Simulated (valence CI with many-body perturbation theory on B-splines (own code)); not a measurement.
**Level structure of Es XXIX**

Computed by valence CI with perturbative core correlation (CI+MBPT): three valence electrons over a frozen Dirac-Fock core [Xe] 4f14, radial functions for each j: 7 s, 7 p, 8 d, 6 f, 4 g, 1 h, with the one-electron correlation potential Σ1, the two-electron term Σ2, the three-electron term Σ3, Breit, model QED; selected CI, second order for the rest, scaled by the run's own slope (own B-spline code, finite nucleus).

No measured spectrum was set against this ion. As an estimate, large intervals hold to a few tenths of a per cent, small ones and those within an open d or f shell to about a per cent. Excitations out of the core, of the other parity, are not computed and may begin above about 96.6 eV (a cautious bound); beyond it only levels of the ground parity were kept, without lifetimes.

Levels 1 to 21 of 21, with energies above the lowest level, (5d3/2^3) J=3/2. "Leading %" is the weight of the configuration and term that name the level; weights of strongly mixed levels are sums over their largest components and can fall short. In the jj column 3d3/2^4 stands for four electrons in 3d with j = 3/2. Lifetimes count E1, E2, E3, M1 and M2 decay at the calculated energies, and are blank where another channel may lead or the interval is too uncertain; long ones can be off by a factor of two.

```
No.  Configuration  Term     J  E (cm⁻¹)  Leading %  Lifetime             Leading jj  Second component
  1            5d3    4F   3/2         0         45                   5d3/2^3 (98 %)       39 % 5d3 2D
  2            5d3    4F   5/2    126960         82   20.6 μs   5d3/2^2 5d5/2 (99 %)       16 % 5d3 2D
  3            5d3    4P   3/2    138500         39   26.2 μs   5d3/2^2 5d5/2 (99 %)       32 % 5d3 4F
  4            5d3    2G   7/2    148680         49   5.00 ms   5d3/2^2 5d5/2 (97 %)       32 % 5d3 4F
  5            5d3    2H   9/2    149480         47             5d3/2^2 5d5/2 (99 %)       41 % 5d3 2G
  6            5d3    4P   1/2    149590         58   68.5 μs  5d3/2^2 5d5/2 (100 %)       42 % 5d3 2P
  7            5d3    2D   5/2    195600         44    187 μs   5d3/2^2 5d5/2 (96 %)       32 % 5d3 4P
  8            5d3    4F   7/2    272930         67   11.3 μs   5d3/2 5d5/2^2 (99 %)       30 % 5d3 2G
  9            5d3    4F   9/2    283320         50   19.4 μs   5d3/2 5d5/2^2 (98 %)       41 % 5d3 2H
 10            5d3    4P   3/2    291480         40   9.65 μs   5d3/2 5d5/2^2 (99 %)       38 % 5d3 2D
 11            5d3    2P   1/2    297400         58   14.7 μs  5d3/2 5d5/2^2 (100 %)       42 % 5d3 4P
 12            5d3    4P   5/2    299600         42   18.1 μs   5d3/2 5d5/2^2 (96 %)       34 % 5d3 2D
 13            5d3    2H  11/2    303180        100   47.8 μs  5d3/2 5d5/2^2 (100 %)                  
 14            5d3    2D   5/2    318040         46   30.2 μs   5d3/2 5d5/2^2 (98 %)       41 % 5d3 2F
 15            5d3    2F   7/2    319580         78   37.2 μs   5d3/2 5d5/2^2 (99 %)       20 % 5d3 2G
 16            5d3    2D   3/2    358940         80   18.3 μs   5d3/2 5d5/2^2 (96 %)       16 % 5d3 2P
 17            5d3    2G   9/2    428680         50   9.51 μs         5d5/2^3 (99 %)       38 % 5d3 4F
 18            5d3    2D   3/2    454420         42   9.03 μs         5d5/2^3 (97 %)       42 % 5d3 2P
 19            5d3    2D   5/2    475880         60   7.40 μs         5d5/2^3 (97 %)       22 % 5d3 2F
 20         5d2.6s    4F   3/2   1527200         75                5d3/2^2 6s (99 %)    22 % 5d2.6s 2D
 21         5d2.6s    4F   5/2   1534100         37                5d3/2^2 6s (99 %)    35 % 5d2.6s 2F
```

The ionisation energy to 5d2 3F_2 of the next ion comes out as 825.68 eV (NIST: 824 ± 4 eV (theoretical)). All 21 levels together are meant to be complete up to 779090 cm⁻¹.

Time and hardware: the run behind this needed 57 s of wall time on one thread of Intel Xeon at 2.3 GHz. The host was shared, so the time is rough.
